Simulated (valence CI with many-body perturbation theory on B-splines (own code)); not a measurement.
# Ladder of approximations for Fm⁸⁶⁺

Computed by relativistic CI+MBPT: four valence electrons over a frozen Dirac-Fock core [Ne], a basis of 11 s, 11 p, 9 d, 7 f, 5 g, 2 h, 1 i functions for each j, with the one-electron correlation potential Σ1, the two-electron term Σ2, the three-electron term Σ3, Breit, model QED; selected CI, second order for the rest (own B-spline code, finite nucleus).

The last digits are not significant, and no measured levels were compared; by estimate large intervals hold to a few tenths of a per cent, small ones and those within an open d or f shell to about a per cent.

Each rung adds one term. CI alone is the Dirac-Coulomb CI over the frozen core; QED comes last and gives the full result, which names the levels. Energies are above (3s^2 3p1/2^2) J=0 on the same rung, in Ry.

Levels are named by their leading jj configuration (3d3/2^4 stands for four electrons in 3d with j = 3/2), which in mixed levels can hold well under half, so a name can repeat and another be missing. Letters in brackets count levels of one name in rising energy.

```
                         Level  CI alone      Σ1      Σ2      Σ3   Breit     QED    Full
        (3s^2 3p1/2 3p3/2) J=1    118.25  +0.036  +0.025   0.000  -1.352  +0.025  116.99
        (3s^2 3p1/2 3p3/2) J=2    119.26  +0.036  +0.022  -0.002  -1.451  +0.025  117.89
        (3s 3p1/2^2 3p3/2) J=2    139.21  +0.007  +0.014  +0.005  -0.490  -0.922  137.82
        (3s 3p1/2^2 3p3/2) J=1    141.57  +0.007  -0.001   0.000  -0.693  -0.722  140.16
        (3s^2 3p1/2 3d3/2) J=2    142.47  +0.009  +0.003  -0.009  -1.494  -0.270  140.71
        (3s^2 3p1/2 3d3/2) J=1    148.08  +0.009  -0.062  -0.016  -1.094  -0.477  146.44
        (3s 3p1/2^2 3d3/2) J=1    163.75  -0.020  -0.014  -0.006  -0.400  -1.222  162.09
        (3s 3p1/2^2 3d3/2) J=2    164.69  -0.020  -0.016  -0.009  -0.481  -1.221  162.95
        (3s^2 3p1/2 3d5/2) J=2    168.88  +0.034  -0.020  -0.015  -1.872  -0.200  166.81
        (3s^2 3p1/2 3d5/2) J=3    169.32  +0.034  -0.012  -0.016  -2.040  -0.194  167.09
        (3s 3p1/2^2 3d5/2) J=3    189.92  +0.005  -0.031  -0.012  -1.009  -1.168  187.70
        (3s 3p1/2^2 3d5/2) J=2    191.45  +0.005  -0.033  -0.017  -0.935  -1.169  189.30
            (3s^2 3p3/2^2) J=2    238.36  +0.071  +0.047  -0.002  -2.696  +0.040  235.82
            (3s^2 3p3/2^2) J=0    240.43  +0.071  +0.042  -0.004  -2.576  +0.039  238.00
    (3s 3p1/2 3p3/2^2) J=2 [a]    256.05  +0.042  +0.054  +0.005  -1.804  -0.880  253.47
        (3s 3p1/2 3p3/2^2) J=3    258.43  +0.043  +0.039  +0.003  -1.991  -0.886  255.63
        (3s 3p1/2 3p3/2^2) J=0    258.95  +0.043  +0.049  +0.002  -1.849  -0.758  256.43
    (3s 3p1/2 3p3/2^2) J=2 [b]    260.53  +0.043  +0.024  -0.001  -2.216  -0.631  257.75
    (3s 3p1/2 3p3/2^2) J=1 [a]    260.81  +0.043  +0.025  -0.001  -2.072  -0.690  258.12
    (3s 3p1/2 3p3/2^2) J=1 [b]    262.42  +0.043  -0.001   0.000  -1.743  -0.920  259.79
        (3s^2 3p3/2 3d3/2) J=3    264.94  +0.045  -0.003  -0.014  -2.832  -0.266  261.87
        (3s^2 3p3/2 3d3/2) J=0    265.95  +0.045  -0.017  -0.012  -2.411  -0.401  263.15
        (3s^2 3p3/2 3d3/2) J=1    266.03  +0.045  -0.026  -0.012  -2.402  -0.475  263.16
        (3s^2 3p3/2 3d3/2) J=2    266.29  +0.044  -0.036  -0.012  -2.335  -0.571  263.38
(3s 3p1/2 3p3/2 3d3/2) J=2 [a]    278.93  +0.016  +0.040   0.000  -1.734  -1.233  276.02
    (3s 3p1/2 3p3/2 3d3/2) J=0    279.34  +0.016  +0.042  -0.001  -1.652  -1.207  276.54
(3s 3p1/2 3p3/2 3d3/2) J=1 [a]    279.67  +0.016  +0.035  -0.003  -1.765  -1.198  276.75
(3s 3p1/2 3p3/2 3d3/2) J=3 [a]    280.50  +0.016  +0.031  -0.003  -1.958  -1.196  277.39
    (3s 3p1/2 3p3/2 3d3/2) J=4    282.60  +0.016  +0.023  -0.006  -2.141  -1.195  279.29
         (3p1/2^2 3p3/2^2) J=2    282.20  +0.015   0.000  +0.001  -1.378  -1.521  279.31
(3s 3p1/2 3p3/2 3d3/2) J=2 [b]    283.70  +0.016  +0.003  -0.006  -2.043  -1.081  280.59
```

The middle columns are the shifts that each term adds.

(1) How does the ionisation energy move along the ladder, and which term matters most?

## Answers

(1) CI alone 14220, + Σ1 14222, + Σ2 14222, + Σ3 14222, + Breit 14189, + QED 14186 eV. The largest step is Breit, -33 eV. NIST lists 14180 ± 240 eV (theoretical).

Cost: the calculation behind this needed 3 min (wall time) on one thread of Arm Neoverse V2. The host was shared, so the time is rough.
